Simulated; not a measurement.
One composition, many first guesses: [InF(OH)]+. Multiplicity 1 throughout.

Level of theory: PBE/def2-TZVP with def2 ECPs, restricted.

```
      start  first stationary point         final structure  point group  ΔE (kcal/mol)
-  --------  ----------------------  ----------------------  -----------  -------------
A  bent 150                 minimum  same bonds, bent, 172°           Cs            0.0
B  bent 120                 minimum  same bonds, bent, 172°           Cs            0.0
C   bent 90                 minimum  same bonds, bent, 172°           Cs            0.0
D    linear                 minimum  same bonds, bent, 172°           Cs            0.0
```

ΔE is the electronic energy of the final structure above the lowest one found. Bonds are judged by distance (1.2 times the sum of covalent radii, 1.32 for bridging hydrogen, 1.5 where pieces are held stiffly; atoms across a flat four-ring of two O, N, S or halogen bridges, and doubly bridged s-block atoms, are not joined). These are local relaxations, not a global search.
